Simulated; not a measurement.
These are the eigenvalues of the occupied orbitals of an atom or ion with whole-number occupations (eV). All-electron calculation, scalar-relativistic Kohn-Sham, PBEsol, spin-polarised, spherical densities, finite nucleus; Fermi nuclear charge, rms radius of each element as measured or else 0.836 A^(1/3) + 0.57 fm. Program: a radial shooting solver on a logarithmic mesh with Libxc functionals.

orbital  eigenvalue
1s down   -108282.5
1s up     -108282.5
2s up     -21068.28
2s down   -21067.81
2p up     -17917.22
2p down   -17916.82
3s up     -6230.833
3s down   -6220.791
3p up     -5346.295
3p down   -5335.817
3d up     -4540.799
3d down   -4532.669
4s up     -2439.299
4s down   -2425.105
4p up     -2135.396
4p down   -2122.131
4d up     -1823.476
4d down   -1810.294
4f up     -1505.270

Which element is it, and in what charge state? The configuration may be excited. Open shells, if any, are filled with parallel spins first.

Answer. Z = 89, actinium, charge +36: Ac36+ in [Kr] 4d10 4f7. The list shows which subshells hold electrons but not how many an open one holds; the 1s level, -3979.3 hartree, gives Z - s = 89.2 by -(Z - s)^2/2, which with screening and relativity narrows Z to a few neighbours, and the depths of the outer levels then fix element, charge and occupations together.

Timing: the calculation behind this took 0.18 s on one thread (processor not recorded).
